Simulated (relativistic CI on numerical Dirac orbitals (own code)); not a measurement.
# Ds³⁶⁺: sensitivity of the levels to the model

Base calculation: Dirac-Coulomb-Breit CI, separate exchange-only KLI orbitals for each configuration, model QED, unscaled Slater integrals.

CI space (outside the closed core [Kr] 4d10 4f14): 5s²5p⁶5d⁶, 5s²5p⁶5d⁵5f, 5s²5p⁵5d⁷, 5s²5p⁴5d⁸, 5s²5p⁶5d⁵5g, 5s²5p⁶5d⁵6s, 5s5p⁶5d⁷, 5s²5p⁶5d⁴5f6s, 5s²5p⁶5d⁵6p, 5s²5p⁶5d⁴6s², 5p⁶5d⁸, 5s²5p⁶5d⁵6d, 5s²5p⁶5d⁵7s, 5s5p⁶5d⁶6s, 5s5p⁶5d⁵6s², 5p⁶5d⁷6s. Levels of other configurations are missing.

Variants: (1) P86 correlation estimate; (2) QED terms removed; (3) only the first 3 configurations. Shifts of the energy above 5s²5p⁶5d⁶ ³F4, in cm⁻¹, for the lowest level and the first level of each name with at least 55 % of one term (blank where a level changes its place among those of its configuration and J or its character, or is not in the variant):

```
         Level     Base  Δ(1)   Δ(2)    Δ(3)
 5s²5p⁶5d⁶ ³F4        0     0      0       0
 5s²5p⁶5d⁶ ³P0    65465    +4      0   +6037
 5s²5p⁶5d⁶ ⁵D3   257636    -1   -521   -1419
 5s²5p⁶5d⁶ ³G5   285323    -1   -516   -1996
 5s²5p⁶5d⁶ ³H6   288619    -2   -517   -3339
 5s²5p⁶5d⁶ ³P1   336562    +3   -511   +4519
 5s²5p⁶5d⁶ ³F3   343109    +3   -506   +3914
 5s²5p⁶5d⁶ ⁵D2   530152    -1  -1032   -1593
 5s²5p⁶5d⁶ ⁵D0   535863     0  -1030    -653
 5s²5p⁶5d⁶ ³H5   562626    -2  -1033   -2797
 5s²5p⁶5d⁶ ¹I6   574704    -2  -1032   -3719
 5s²5p⁶5d⁶ ¹D2   672149    +5  -1013   +7174
 5s²5p⁶5d⁶ ¹S0   716556    +7  -1010  +10635
5s²5p⁵5d⁷ ⁵G°6  1539695  +908  +2566   -8175
5s²5p⁵5d⁷ ³P°0  1561491  +908  +2570   -8160
5s²5p⁵5d⁷ ⁵G°5  1811456  +925  +1986   -8171
```

At this charge energies of transitions that change n are usually good to better than 1 %, and those within a shell (Δn = 0) to a few per cent. Terms inside the open d or f shell come out 10 to 20 % too wide with unscaled integrals.

Ionisation energy from the two ground configurations alone: base 1249.79 eV; P86 correlation estimate 1251.87 eV. The NIST ASD value (theoretical) is 1250 eV.

LS names give the leading component of a level, which can be under half, so a name can repeat, a term be missing and a line seem to break the LS rules.

Run times: 4 timed runs behind this took 0.78 to 3.8 s of wall time each, on one thread (processor not recorded).
